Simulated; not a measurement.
The numbers below are computed, except where a source is named.
Th+, 89 electrons, occupied as [Rn] 5f1 6d1 7p1 (not the ground configuration).

Code: a radial shooting solver on a logarithmic mesh with Libxc functionals. Model: scalar-relativistic Kohn-Sham, PBEsol, spin-unpolarised, spherical densities, finite nucleus; Fermi nuclear charge, rms radius 5.7848 fm.

Energy parts (eV):
| part | energy |
|---|---|
| total | -719102.66 |
| kinetic | 837169.21 |
| electron-nucleus | -1812485.36 |
| Hartree | 268370.66 |
| exchange-correlation | -12157.17 |

Orbitals (lengths in bohr, moments of r in powers of bohr):
orbital,occ.,eigenvalue (eV),<r^2>
1s,2,-109877.7,0.0002787
2s,2,-20380.63,0.004176
2p,6,-17071.32,0.003690
3s,2,-5110.200,0.02675
3p,6,-4185.648,0.02844
3d,10,-3352.797,0.02364
4s,2,-1286.433,0.1243
4p,6,-983.9422,0.1443
4d,10,-669.2463,0.1582
4f,14,-332.2014,0.1610
5s,2,-285.6505,0.5441
5p,6,-193.4194,0.6928
5d,10,-94.0437,0.9882
5f,1,-8.2976,3.580
6s,2,-50.4611,2.684
6p,6,-28.5387,4.059
6d,1,-8.6510,10.57
7p,1,-5.9150,28.89

The highest occupied level is 7p at -5.915 eV. The density falls to 0.001 e/bohr^3 at r = 5.12 bohr. Summed over all electrons, <r^2> = 93.33 bohr^2, which gives a Langevin (diamagnetic) susceptibility term of -73.9 x 10^-6 cm^3/mol. The electron density at the nucleus is 5.72e+06 e/bohr^3 (large components only).

The calculation behind this took 0.14 s on one thread (processor not recorded).
